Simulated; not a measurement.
Lr8+, configuration [Xe] 4f14 5d10 5f11 6p6 (not the ground configuration). Calculated with a radial shooting solver on a logarithmic mesh with Libxc functionals: Dirac Kohn-Sham, PBE, spin-unpolarised, spherical densities, point nucleus; open shells fill j = l - 1/2 first.

Radial electron density D(r) = 4 pi r^2 rho(r):

r (bohr),D(r) (e/bohr)
0.001547,71.39
0.001787,82.08
0.002064,93.65
0.002384,105.9
0.002753,118.6
0.003179,131.2
0.003672,143.3
0.00424,154.2
0.004897,163.1
0.005656,169.4
0.006531,172.5
0.007543,172.1
0.008711,168.5
0.01006,162.4
0.01162,155.5
0.01342,149.8
0.0155,147.9
0.0179,151.5
0.02067,161.2
0.02387,175.6
0.02757,191.0
0.03184,202.2
0.03677,204.6
0.04246,196.9
0.04865,183.6
0.05618,170.9
0.06489,168.2
0.07494,178.5
0.08654,195.2
0.09995,204.5
0.1154,195.2
0.1333,169.6
0.154,143.8
0.1778,135.0
0.2053,144.5
0.2371,154.8
0.2739,146.5
0.3163,117.5
0.3653,83.71
0.4218,62.59
0.4872,57.10
0.5626,57.30
0.6498,53.32
0.7504,43.69
0.8667,32.60
1.001,23.48
1.156,16.72
1.335,11.30
1.542,6.752
1.78,3.354
2.056,1.326
2.375,0.4011
2.743,0.08858
3.167,0.01354
3.658,0.001359

D(r) has 5 maxima, at r = 0.00691, 0.0353, 0.101, 0.243, 0.545 bohr, and minima at 0.0153, 0.0623, 0.175, 0.495 bohr, inside which lie 2.15, 10.73, 30.26, 63.71 electrons.

Timing: the calculation behind this took 0.15 s (wall time) on one thread (processor not recorded).
